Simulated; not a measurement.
Rb V, 33 electrons, occupied as [Ar] 3d10 4s2 4p3. All-electron calculation, Dirac Kohn-Sham, exchange-only PBE, spin-unpolarised, spherical densities, finite nucleus; open shells are shared between the two j in proportion to 2j + 1; Fermi nuclear charge, rms radius 4.2036 fm. Program: a radial shooting solver on a logarithmic mesh with Libxc functionals.

Unscreened Slater integrals over Kohn-Sham orbitals (hartree). Large and small components are both included. Empty in this configuration: 4d3/2.

\begin{tabular}{lr}
integral & value \\ \hline
F0(4p3/2,4p3/2) & 0.58715 \\
F2(4p3/2,4p3/2) & 0.31174 \\
F0(4p3/2,4p1/2) & 0.59195 \\
G2(4p3/2,4p1/2) & 0.31391 \\
F0(4p3/2,4s1/2) & 0.61967 \\
G1(4p3/2,4s1/2) & 0.41911 \\
F0(4p3/2,3d5/2) & 0.75711 \\
F2(4p3/2,3d5/2) & 0.17302 \\
G1(4p3/2,3d5/2) & 0.058154 \\
G3(4p3/2,3d5/2) & 0.054958 \\
F0(4p3/2,4d3/2) & 0.50103 \\
F2(4p3/2,4d3/2) & 0.24805 \\
G1(4p3/2,4d3/2) & 0.30479 \\
G3(4p3/2,4d3/2) & 0.18728 \\
F0(4p1/2,4p1/2) & 0.59691 \\
F0(4p1/2,4s1/2) & 0.62554 \\
G1(4p1/2,4s1/2) & 0.42629 \\
F0(4p1/2,3d5/2) & 0.76837 \\
G3(4p1/2,3d5/2) & 0.056970 \\
F0(4p1/2,4d3/2) & 0.50375 \\
G1(4p1/2,4d3/2) & 0.30155 \\
F0(4s1/2,4s1/2) & 0.65956 \\
F0(4s1/2,3d5/2) & 0.83622 \\
G2(4s1/2,3d5/2) & 0.073983 \\
F0(4s1/2,4d3/2) & 0.51940 \\
G2(4s1/2,4d3/2) & 0.21191 \\
F0(3d5/2,3d5/2) & 1.7440 \\
F2(3d5/2,3d5/2) & 0.84379 \\
F4(3d5/2,3d5/2) & 0.53271 \\
F0(3d5/2,4d3/2) & 0.59601 \\
F2(3d5/2,4d3/2) & 0.10471 \\
G2(3d5/2,4d3/2) & 0.039370 \\
G4(3d5/2,4d3/2) & 0.029173 \\
F0(4d3/2,4d3/2) & 0.44662 \\
F2(4d3/2,4d3/2) & 0.23154 \\
\end{tabular}

Run time: the calculation behind this took 0.1 s on one thread of Arm Neoverse V2. The host was shared, so the time is rough.
